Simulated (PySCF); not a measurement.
Compound: CH₂BNS.
SMILES: `[H]B([H])N=C=S`

The closed-shell ground state was solved at several levels (PySCF, density fitting, gas phase, non-relativistic). Geometry: PBE0-D3(BJ)/def2-SVP; no solvent, vibrations or thermal averaging.

```json
{"level": "wB97X-D/pcSseg-1", "basis functions": "85", "total energy (Eh)": "-517.0309", "HOMO (eV)": "-9.33", "LUMO (eV)": "-0.77", "gap (eV)": "8.56", "dipole (D)": "1.01"}
{"level": "CAM-B3LYP/def2-SVPD", "basis functions": "103", "total energy (Eh)": "-516.8510", "HOMO (eV)": "-8.78", "LUMO (eV)": "-1.51", "gap (eV)": "7.27", "dipole (D)": "0.87"}
```

(1) What might PBE0/pcSseg-1 (85 basis functions) give for the same quantities?

(2) Over all these levels, which gives the widest orbital gap and which the narrowest?

(3) How far do the dipole and the HOMO energy spread over the levels?

Results:

(1) Total energy -516.7924 Eh, HOMO -7.56 eV, LUMO -2.55 eV, gap 5.01 eV, dipole 0.76 D.

(2) wB97X-D/pcSseg-1 (range-separated hybrid) has the widest, 8.56 eV, and PBE0/pcSseg-1 (global hybrid, 25 % exact exchange) the narrowest, 5.01 eV. The two share the basis. From the narrowest to the widest the HOMO moves by -1.77 eV and the LUMO by +1.78 eV.

(3) The dipole runs from 0.76 to 1.01 D (mean 0.88 D) and the HOMO from -9.33 to -7.56 eV.

wB97X-D is run here without its empirical dispersion term; that term would change no orbital, density or response property at a fixed geometry.

Wall time of the runs with 6 atoms in the input: wB97X-D/pcSseg-1 NMR shielding, 2.8 s; PBE0/pcSseg-1 NMR shielding, 3.4 s; TDDFT CAM-B3LYP/def2-SVPD, 4.5 s. They ran on one thread (processor not recorded). This isn't a like-for-like benchmark.
